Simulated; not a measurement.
A CCSD(T) single point on C$_{2}$H$_{8}$O$_{2}$Si, SMILES `OC(O)C[SiH3]`.

```yaml
crystal:
  periodic: [false, false, false]
  atoms:
    - {symbol: O, position_ang: [0.160538, 0.760631, 1.751709]}
    - {symbol: C, position_ang: [0.926848, 0.205931, 0.721960]}
    - {symbol: O, position_ang: [0.965010, -1.196067, 0.807635]}
    - {symbol: C, position_ang: [0.400770, 0.544605, -0.659660]}
    - {symbol: Si, position_ang: [-1.223287, -0.319048, -1.077938]}
    - {symbol: H, position_ang: [-0.754490, 0.483749, 1.621563]}
    - {symbol: H, position_ang: [1.927911, 0.627498, 0.874625]}
    - {symbol: H, position_ang: [1.270356, -1.427227, 1.690320]}
    - {symbol: H, position_ang: [0.270021, 1.627171, -0.729876]}
    - {symbol: H, position_ang: [1.141389, 0.257217, -1.411953]}
    - {symbol: H, position_ang: [-1.885176, 0.406223, -2.195294]}
    - {symbol: H, position_ang: [-2.147413, -0.270478, 0.093496]}
    - {symbol: H, position_ang: [-1.031976, -1.735003, -1.471686]}
basis:
  gaussian: {orbitals: def2-SVP}
correlation: {method: ccsd_t}
```

```sh
$ dft run in.yaml --threads 4 --pin off --events-out ev --progress --plain
```

Log, shortened:

```
Functional definition: HF
1129 factors; integrals over basis functions are off by at most 1.3e-3 eV
mean field evaluation 1: about -14113.0068 eV, gradient 4.0e1 eV
mean field evaluation 2: about -14113.0119 eV, gradient 4.0e1 eV
mean field evaluation 4: about -14116.7137 eV, gradient 3.7e0 eV
mean field evaluation 8: about -14116.7611 eV, gradient 1.7e-4 eV
mean field -14116.76114501 eV, -518.7814033948 hartree, gradient 1.9e-6 eV, S^2 0.000000; 0 other end points of the search recorded, 0 dependent functions left out
9 core orbitals not correlated: weight in the atoms' cores, before any rotation towards them, 1.000 or more for the frozen orbitals, at most 0.000 for the correlated occupied ones
reference -14116.76114501 eV, -518.7814033948 hartree; 16, 16 occupied and 89, 89 virtual orbitals, 1129 factors
second order -20.67729830 eV of doubles, -0.00000000 eV of singles
cycle   1  -21.52272609 eV  change   -8.5e-1 eV  update   9.6e-2
cycle   2  -22.07742115 eV  change   -5.5e-1 eV  update   2.8e-2
cycle   3  -22.18502702 eV  change   -1.1e-1 eV  update   1.3e-2
cycle   4  -22.18051358 eV  change    4.5e-3 eV  update   3.0e-3
cycle   5  -22.18068194 eV  change   -1.7e-4 eV  update   1.2e-3
cycle   6  -22.18074489 eV  change   -6.3e-5 eV  update   3.5e-4
cycle   7  -22.18050031 eV  change    2.4e-4 eV  update   1.3e-4
cycle   8  -22.18044969 eV  change    5.1e-5 eV  update   4.2e-5
cycle   9  -22.18045994 eV  change   -1.0e-5 eV  update   1.4e-5
perturbative correction -0.56823408 eV, -0.0208822173 hartree
Total energy: -14139.50983903 eV, -519.6174024804 hartree
```

It took 8.5 s on 4 threads of a server CPU on a shared host, with 0.61 GiB of host memory at the peak.

Correlation energy per correlated electron: -0.711 eV. T1 diagnostic: 0.0103.

Hardware for the timed runs behind this: 4 threads of Arm Neoverse V1 (where recorded). Some machines were shared with other jobs. The program was a development build.
